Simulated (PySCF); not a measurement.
CH3Cl2Ga (SMILES [CH3][Ga]([Cl])[Cl]), singlet, at a GFN2-xTB geometry (such geometries of metal compounds can be far from the true shape).

PySCF was given this input:
```python
from pyscf import gto, scf, dft
from pyscf.prop import polarizability

mol = gto.Mole()
mol.atom = '''
    Ga    0.19767640   -0.07210498    0.12893448
    Cl   -1.50828071   -1.28159531   -0.04880070
    Cl    0.11921363    1.78760409   -0.84099158
    C     1.84271928   -0.67145363    1.17580270
    H     2.27310260    0.18063391    1.70408060
    H     2.59149747   -1.06673279    0.48567305
    H     1.56525637   -1.45207418    1.88492977
'''
mol.basis = '6-31g'
mol.verbose = 4
mol.build()

mf = dft.RKS(mol)
mf.xc = 'b3lyp'
mf.kernel()
alpha = mf.Polarizability().polarizability()[2, 2]
print('alpha_zz =', alpha)
```

Task: What does this run give for the dipole moment, HOMO-LUMO gap, Mulliken (on the basis functions themselves) charges in atom order, total energy, polarisability along z, HOMO energy?

Result: 
```yaml
dipole_moment: 3.11 D
HOMO-LUMO gap: 6.86 eV
Mulliken (on the basis functions themselves) charges in atom order: Ga1 0.48, Cl2 -0.20, Cl3 -0.21, C4 -0.63, H5 0.19, H6 0.19, H7 0.19
total_energy: -2884.9409 Eh
polarisability_along_z: 40.0 bohr³
HOMO energy: -8.48 eV
```
